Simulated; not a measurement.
Reactions of CH$_{5}$BBrNSi (`B[SiH](Br)N=C`).

Gas-phase electronic energies from the program, PBE0-D4/def2-TZVP geometries. CCSD(T)/CBS adds triple-zeta CCSD(T) − MP2 to the extrapolated MP2 energy (def2 sets, frozen cores). This one scheme is used for every species. For Br outer-core shells are correlated without core-valence functions, which leaves a few kJ/mol of doubt a bond. Scalar relativity is left out up to krypton. One conformer a species, not always the lowest. Close contacts that the SMILES don't draw, and that count in the energies: Br···B 2.40 Å in `B[SiH](Br)N=C`; H···Al 1.92 Å in `B[S][Al]([F])[F]`.

```json
{"reaction": "`B[SiH](Br)N=C` + `C=C(S)Cl` → `BSC(=C)Cl` + `C=N[SiH2]Br`", "HF/CBS(def2) (kcal/mol)": "-32.6"}
{"reaction": "`B[SiH](Br)N=C` + `[F][Al]([F])[SH]` → `B[S][Al]([F])[F]` + `C=N[SiH2]Br`", "HF/CBS(def2) (kcal/mol)": "-28.5"}
{"reaction": "`B[SiH](Br)N=C` + `F[SiH2]N[SiH3]` → `BN([SiH3])[SiH2]F` + `C=N[SiH2]Br`", "HF/CBS(def2) (kcal/mol)": "-39.6"}
{"reaction": "`B[SiH](Br)N=C` + `N=C=N` → `BN=C=N` + `C=N[SiH2]Br`", "HF/CBS(def2) (kcal/mol)": "-41.3"}
{"reaction": "`B[SiH](Br)N=C` + `N#CO` → `BOC#N` + `C=N[SiH2]Br`", "HF/CBS(def2) (kcal/mol)": "-45.3"}
{"reaction": "`B[SiH](Br)N=C` + `B1C=C1` → `BC1=CB1` + `C=N[SiH2]Br`", "HF/CBS(def2) (kcal/mol)": "-17.6"}
```

(1) Give the CCSD(T)/CBS values in the same order. (Estimate.)

Largest T1 diagnostic: 0.017, for `N=C=N`.

Answers

(1) The calculation gave: -26.2, -25.6, -30.9, -29.7, -32.5, -15.5 kcal/mol.

Wall times of runs on species here (4 to 12 atoms): PBE0-D4/def2-TZVP relaxation (14 runs), 4.5 to 61 s each on 2 to 4 threads, plus one NVIDIA H100 GPU for one of the runs; PBE0-D4/def2-TZVP vibrational analysis (13 runs), 10 s to 2.3 min each on 2 to 4 threads, plus one NVIDIA H100 GPU for one of the runs. They ran on various AMD EPYC, Arm Neoverse and Intel Xeon processors (where recorded). Some hosts and some GPUs were shared, so the times are rough. The program was a development build.
